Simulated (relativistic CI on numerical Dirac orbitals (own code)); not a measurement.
Radial Dirac CI calculation of Cn3+.

Command:

```sh
python run_levels.py task.json out
```

Input:

```
atom Cn  Z=112  charge=3  electrons=109
nucleus A=285  rms_radius_fm=6.0716
hamiltonian dirac-coulomb  breit=on  qed=on  c_scale=1
orbitals kli  potential=per-configuration
slater_scale 1
correlation none
mixing on
grid step=0.0125 r_max=80.9
scf mixing=0.4 start=green max_iterations=150 tolerance=2e-08 node_fill=0.05
configurations
  [Rn] 5f14 6d7 7s2
  [Rn] 5f14 6d8 7s
  [Rn] 5f14 6d9
end
```

Output:

```
SCF 1: [Rn] 5f14 6d7 7s2
 iter      energy (Ha)   residual   last orbital (Ha)
    1    -47237.741682   3.65e+00     -2.82446
    2    -47315.799055   1.63e+00     -1.85546
    3    -47324.445742   5.32e-01     -1.58524
    4    -47325.508505   1.61e-01     -1.60485
    5    -47325.559626   3.02e-02     -1.57378
    6    -47325.559605   1.45e-02     -1.56494
    7    -47325.562628   4.04e-03     -1.56755
    8    -47325.563862   8.40e-04     -1.56892
    9    -47325.563762   2.16e-04     -1.56863
   10    -47325.563717   6.02e-06     -1.56857
   11    -47325.563716   5.10e-07     -1.56856
   12    -47325.563716   1.05e-07     -1.56856
   13    -47325.563716   3.26e-09     -1.56856
SCF 2: [Rn] 5f14 6d8 7s
 iter      energy (Ha)   residual   last orbital (Ha)
    1    -47236.478222   3.65e+00     -2.82446
    2    -47315.926534   1.63e+00     -1.83937
    3    -47324.551326   5.34e-01     -1.56696
    4    -47325.624563   1.65e-01     -1.58692
    5    -47325.683195   2.70e-02     -1.55407
    6    -47325.684020   1.57e-02     -1.54658
    7    -47325.687782   2.10e-03     -1.54988
    8    -47325.687627   2.79e-03     -1.54979
    9    -47325.688391   2.47e-04     -1.55048
   10    -47325.688339   1.75e-05     -1.55041
   11    -47325.688346   1.26e-06     -1.55039
   12    -47325.688346   2.78e-07     -1.55039
   13    -47325.688346   1.09e-07     -1.55039
   14    -47325.688346   1.30e-08     -1.55039
SCF 3: [Rn] 5f14 6d9
 iter      energy (Ha)   residual   last orbital (Ha)
    1    -47235.126049   3.66e+00     -3.83540
    2    -47315.976543   1.63e+00     -2.07190
    3    -47324.610218   5.35e-01     -1.61240
    4    -47325.684235   1.75e-01     -1.65407
    5    -47325.755826   3.50e-02     -1.59854
    6    -47325.756511   1.61e-02     -1.58255
    7    -47325.760051   2.97e-03     -1.58797
    8    -47325.761049   1.61e-03     -1.59028
    9    -47325.760840   4.09e-04     -1.58961
   10    -47325.760762   9.90e-06     -1.58940
   11    -47325.760764   8.87e-08     -1.58941
   12    -47325.760764   2.79e-08     -1.58941
   13    -47325.760764   1.14e-09     -1.58941
orbital energies (Ha): 5f5/2 -4.2614  5f7/2 -4.0323  6s -6.4306  6p1/2 -5.0222  6p3/2 -3.3911  6d3/2 -1.7630  6d5/2 -1.6216  7s -1.5686
configuration averages (Ha): Dirac-Coulomb, Breit, QED
  6d7 7s2                     -47325.563716   79.703880   56.943536
  6d8 7s                      -47325.688346   79.702051   56.940199
  6d9                         -47325.760764   79.700301   56.937012
levels: no., configuration, term, J, E (cm-1), weight
   1 6d9                    2D   5/2              0.0  0.67
   2 6d8 7s                 4F   9/2           2900.1  0.93
   3 6d8 7s                 2D   3/2          10178.0  0.38
   4 6d8 7s                 4F   7/2          13454.2  0.62
   5 6d8 7s                 4P   5/2          18618.8  0.46
   6 6d7 7s2                4F   9/2          21208.2  0.66
   7 6d7 7s2                2P   3/2          28097.8  0.28
   8 6d8 7s                 4P   1/2          30487.6  0.64
   9 6d8 7s                 4F   5/2          30509.7  0.78
  10 6d8 7s                 2F   7/2          33425.3  0.51
  11 6d9                    2D   3/2          34393.7  0.42
  12 6d7 7s2                2D   5/2          37377.9  0.25
  13 6d8 7s                 4P   3/2          38138.6  0.70
  14 6d8 7s                 2P   1/2          40968.3  0.45
lowest total energy -47189.212862 Ha
end: converged
```

With so few configurations and no correlation the model can put configurations in the wrong order.
